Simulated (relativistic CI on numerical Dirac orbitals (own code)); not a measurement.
## Electric-dipole transitions in Fr²⁷⁺

These numbers are calculated, not measured: Dirac-Coulomb-Breit CI, orbitals from a KLI potential per configuration, model QED (radiative potential, 1s self-energy scaled to tabulated hydrogen-like ionisation energies), unscaled Slater integrals (own radial code, finite nucleus).

Configurations in the expansion (outside the closed core [Ar] 3d10 4s2): 4p⁶4d¹⁰4f¹⁴, 4p⁶4d¹⁰4f¹³5s, 4p⁶4d¹⁰4f¹²5s², 4p⁶4d¹⁰4f¹³5p, 4p⁶4d¹⁰4f¹²5s5p, 4p⁶4d¹⁰4f¹²5p², 4p⁶4d¹⁰4f¹²5s5d, 4p⁶4d¹⁰4f¹³5d, 4p⁶4d¹⁰4f¹²5p5d, 4p⁶4d⁹4f¹³5s², 4p⁶4d⁹4f¹⁴5s, 4p⁶4d¹⁰4f¹³5f, 4p⁶4d⁹4f¹³5s5p, 4p⁶4d¹⁰4f¹³6s, 4p⁶4d¹⁰4f¹²5d², 4p⁶4d¹⁰4f¹³6p, 4p⁶4d⁹4f¹⁴5p, 4p⁶4d⁹4f¹³5p², 4p⁶4d¹⁰4f¹³5g, 4p⁶4d⁹4f¹³5s5d, 4p⁶4d¹⁰4f¹³6d, 4p⁵4d¹⁰4f¹³5s², 4p⁶4d⁹4f¹³5p5d, 4p⁶4d¹⁰4f¹³6f, 4p⁶4d⁸4f¹⁴5s², 4p⁶4d⁹4f¹⁴5d, 4p⁶4d¹⁰4f¹³7s, 4p⁶4d¹⁰4f¹³7p, 4p⁵4d¹⁰4f¹³5s5p, 4p⁶4d⁸4f¹⁴5s5p, 4p⁶4d⁹4f¹³5d², 4p⁵4d¹⁰4f¹⁴5s, 4p⁶4d⁹4f¹⁴5f, 4p⁵4d¹⁰4f¹³5p², 4p⁶4d⁸4f¹⁴5p², 4p⁵4d¹⁰4f¹³5s5d. Levels of other configurations are missing.

```csv
λ vac (nm),Lower,Upper,A (s⁻¹),gf,Branching (%)
3.8814,4p⁶4d¹⁰4f¹³5s ³F°4 [2],4p⁶4d¹⁰4f¹²5s5d ³G5 [374],7.03e+11,1.75e+00,59.1
3.8891,4p⁶4d¹⁰4f¹³5s ³F°4 [2],4p⁶4d¹⁰4f¹²5s5d ³F4 [369],6.46e+11,1.32e+00,64.3
3.8927,4p⁶4d¹⁰4f¹³5s ³F°4 [2],4p⁶4d⁹4f¹⁴5s ³D3 [367],1.01e+12,1.61e+00,68.0
3.9072,4p⁶4d¹⁰4f¹³5s ³F°3 [3],4p⁶4d¹⁰4f¹²5s5d ¹D2 [364],1.51e+12,1.72e+00,82.5
3.9143,4p⁶4d¹⁰4f¹³5s ³F°4 [2],4p⁶4d⁹4f¹⁴5s ³D3 [356],2.16e+12,3.48e+00,88.5
8.4289,4p⁶4d¹⁰4f¹²5s5p ³G°5 [36],4p⁶4d¹⁰4f¹²5s5d ³H6 [306],4.33e+11,6.00e+00,73.2
8.4889,4p⁶4d¹⁰4f¹²5s5p ⁵I°6 [47],4p⁶4d¹⁰4f¹²5s5d ⁵K7 [320],5.25e+11,8.51e+00,92.9
8.4941,4p⁶4d¹⁰4f¹²5s5p ³I°7 [33],4p⁶4d¹⁰4f¹²5s5d ³K8 [297],5.79e+11,1.06e+01,97.6
8.5277,4p⁶4d¹⁰4f¹³5p ³G3 [8],4p⁶4d¹⁰4f¹³5d ³G°3 [98],2.51e+11,1.92e+00,49.7
8.5349,4p⁶4d¹⁰4f¹²5s5p ³K°7 [65],4p⁶4d¹⁰4f¹²5s5d ³L8 [380],5.39e+11,1.00e+01,94.8
8.5371,4p⁶4d¹⁰4f¹³5p ³D3 [6],4p⁶4d¹⁰4f¹³5d ³G°4 [82],2.06e+11,2.03e+00,37.6
8.5734,4p⁶4d¹⁰4f¹³5p ³G4 [7],4p⁶4d¹⁰4f¹³5d ³G°4 [82],3.01e+11,2.99e+00,55.0
8.5830,4p⁶4d¹⁰4f¹³5p ³D3 [6],4p⁶4d¹⁰4f¹³5d ³D°3 [81],3.90e+11,3.02e+00,72.7
8.6811,4p⁶4d¹⁰4f¹³5p ³G3 [8],4p⁶4d¹⁰4f¹³5d ³H°4 [91],4.96e+11,5.04e+00,93.2
8.6951,4p⁶4d¹⁰4f¹³5p ³G4 [7],4p⁶4d¹⁰4f¹³5d ³H°5 [80],5.05e+11,6.30e+00,94.6
8.7723,4p⁶4d¹⁰4f¹³5p ³D3 [6],4p⁶4d¹⁰4f¹³5d ³P°2 [79],4.70e+11,2.71e+00,94.4
10.591,4p⁶4d¹⁰4f¹²5s² ¹I6 [25],4p⁶4d¹⁰4f¹²5s5p ¹I°6 [190],3.86e+11,8.43e+00,99.9
10.708,4p⁶4d¹⁰4f¹²5s² ³H6 [10],4p⁶4d¹⁰4f¹²5s5p ³H°6 [129],3.47e+11,7.76e+00,99.1
10.714,4p⁶4d¹⁰4f¹²5s² ³H5 [16],4p⁶4d¹⁰4f¹²5s5p ³H°5 [162],3.31e+11,6.26e+00,95.1
10.754,4p⁶4d¹⁰4f¹²5s² ³H4 [26],4p⁶4d¹⁰4f¹²5s5p ³H°4 [186],3.45e+11,5.39e+00,98.5
10.769,4p⁶4d¹⁰4f¹²5s² ³F3 [19],4p⁶4d¹⁰4f¹²5s5p ³G°4 [168],2.31e+11,3.61e+00,67.3
10.774,4p⁶4d¹⁰4f¹²5s² ³F4 [11],4p⁶4d¹⁰4f¹²5s5p ³G°5 [132],2.55e+11,4.89e+00,79.8
10.800,4p⁶4d¹⁰4f¹²5s² ³F4 [18],4p⁶4d¹⁰4f¹²5s5p ¹G°4 [164],2.27e+11,3.57e+00,73.8
10.831,4p⁶4d¹⁰4f¹²5s² ³F4 [11],4p⁶4d¹⁰4f¹²5s5p ³F°4 [130],2.77e+11,4.38e+00,96.6
10.838,4p⁶4d¹⁰4f¹²5s² ³F4 [18],4p⁶4d¹⁰4f¹²5s5p ³G°5 [163],2.90e+11,5.62e+00,94.1
10.840,4p⁶4d¹⁰4f¹²5s² ³H4 [26],4p⁶4d¹⁰4f¹²5s5p ³I°5 [185],2.94e+11,5.70e+00,86.5
10.854,4p⁶4d¹⁰4f¹²5s² ³F4 [11],4p⁶4d¹⁰4f¹²5s5p ³D°3 [127],2.35e+11,2.90e+00,87.8
10.860,4p⁶4d¹⁰4f¹²5s² ³H5 [16],4p⁶4d¹⁰4f¹²5s5p ³I°6 [157],2.31e+11,5.32e+00,98.7
10.892,4p⁶4d¹⁰4f¹²5s² ³H6 [10],4p⁶4d¹⁰4f¹²5s5p ³I°7 [120],3.22e+11,8.60e+00,100.0
10.894,4p⁶4d¹⁰4f¹²5s5p ⁵G°6 [31],4p⁶4d¹⁰4f¹²5p² ⁵H7 [202],1.83e+11,4.87e+00,71.3
10.921,4p⁶4d¹⁰4f¹²5s² ¹I6 [25],4p⁶4d¹⁰4f¹²5s5p ¹K°7 [182],3.20e+11,8.58e+00,100.0
10.925,4p⁶4d¹⁰4f¹²5s² ³H5 [16],4p⁶4d¹⁰4f¹²5s5p ³G°4 [152],2.03e+11,3.27e+00,75.4
10.968,4p⁶4d¹⁰4f¹²5s² ¹I6 [25],4p⁶4d¹⁰4f¹²5s5p ¹H°5 [180],2.54e+11,5.04e+00,83.5
11.083,4p⁶4d¹⁰4f¹³5s ³F°4 [2],4p⁶4d¹⁰4f¹³5p ³F4 [17],1.38e+11,2.28e+00,60.9
11.160,4p⁶4d¹⁰4f¹³5s ³F°3 [3],4p⁶4d¹⁰4f¹³5p ³F4 [17],8.64e+10,1.45e+00,38.2
11.174,4p⁶4d¹⁰4f¹³5s ¹F°3 [5],4p⁶4d¹⁰4f¹³5p ³F3 [27],1.30e+11,1.70e+00,57.5
11.198,4p⁶4d¹⁰4f¹³5s ³F°2 [4],4p⁶4d¹⁰4f¹³5p ³F2 [24],1.73e+11,1.63e+00,78.8
11.291,4p⁶4d¹⁰4f¹³5s ³F°3 [3],4p⁶4d¹⁰4f¹³5p ¹F3 [15],1.70e+11,2.27e+00,78.6
11.379,4p⁶4d¹⁰4f¹³5s ³F°4 [2],4p⁶4d¹⁰4f¹³5p ³G5 [12],2.13e+11,4.55e+00,100.0
11.386,4p⁶4d¹⁰4f¹³5s ¹F°3 [5],4p⁶4d¹⁰4f¹³5p ³G4 [23],2.09e+11,3.66e+00,98.2
11.431,4p⁶4d¹⁰4f¹³5s ³F°3 [3],4p⁶4d¹⁰4f¹³5p ¹D2 [13],1.29e+11,1.26e+00,98.0
12.192,4p⁶4d¹⁰4f¹³5p ³G5 [12],4p⁶4d¹⁰4f¹³5d ³H°6 [96],2.46e+11,7.12e+00,99.4
12.201,4p⁶4d¹⁰4f¹³5p ³G4 [23],4p⁶4d¹⁰4f¹³5d ³H°5 [128],2.30e+11,5.66e+00,91.4
12.265,4p⁶4d¹⁰4f¹³5p ³F4 [17],4p⁶4d¹⁰4f¹³5d ³G°5 [102],1.51e+11,3.74e+00,59.1
21.174,4p⁶4d¹⁰4f¹³5s ³F°4 [2],4p⁶4d¹⁰4f¹³5p ³D3 [6],2.51e+10,1.18e+00,79.3
```

Terms are leading LS components. Brackets give the number of a level in order of energy, since labels repeat. The list gives strong lines, with weight on those to low levels, without lines whose two gauges differ by over a factor of 2.5, among the lowest 400 of 5256 levels, so that lines to higher ones, which can be the strongest, are missing. Levels whose partners in the same complex of configurations lie outside the list can be far off, and so can their lines. Rates are taken at the computed energies, electric ones in the length gauge.

At this charge transitions that keep the count of f electrons are usually good to a few per cent. Terms inside the open d or f shell come out 10 to 20 % too wide with unscaled integrals. Levels that differ in their count of f electrons can be misplaced by several ten thousand cm⁻¹, since the correlation energy of f electrons is missing or only estimated; rates across such gaps can be off by orders of magnitude.

LS names give the leading component of a level, which can be under half, so a name can repeat, a term be missing and a line seem to break the LS rules.

Timing: the calculation behind this needed 6.9 s (wall time) on one thread (processor not recorded).
